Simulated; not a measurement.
C2H7NSi2 can be A, `CC1=N[SiH2][SiH2]1`, or B, `[SiH3]C1=CN1[SiH3]`.

Calculated with an electronic-structure code (gas phase, PBE0-D4/def2-TZVP geometries, no zero-point term in ΔE). CCSD(T)/CBS is the MP2 limit (def2-TZVPP, def2-QZVPP) plus CCSD(T) − MP2 in def2-TZVPP, frozen cores. Functionals use def2-TZVPP. B3LYP here is the variant with VWN-RPA as its local correlation; programs differ in this.

(1) Which isomer does CCSD(T)/CBS put lower? Give the gap. (Best estimate.)

(2) Give E(B) − E(A) in kcal/mol with CCSD(T)/def2-TZVPP, PBE-D4, ωB97M-V, B2PLYP, r2SCAN-D4, CCSD/def2-TZVPP, B3LYP-D4. (An estimate is asked.)

Largest T1 diagnostic: 0.014.

Results:

(1) The calculation gave: A, by 59.9 kcal/mol.

(2) The calculation gave: CCSD(T)/def2-TZVPP 60.2, PBE-D4 62.0, ωB97M-V 60.6, B2PLYP 58.9, r2SCAN-D4 61.0, CCSD/def2-TZVPP 60.7, B3LYP-D4 59.2. None reverses the order clearly.

From PBE to PBE0 (25 % exact exchange), in def2-TZVPP and without D4, E(B) − E(A) moves by +2.2 kcal/mol.

Wall times of runs on species here (12 atoms): PBE-D4/def2-TZVPP single point (2 runs), 1.6 to 2.9 s each; CCSD(T)/def2-TZVPP single point (2 runs), 42 s to 2.9 min each. They ran on 4 threads of Arm Neoverse V2 or Intel Xeon 6975P-C. The hosts were shared with other jobs. The program was a development build.
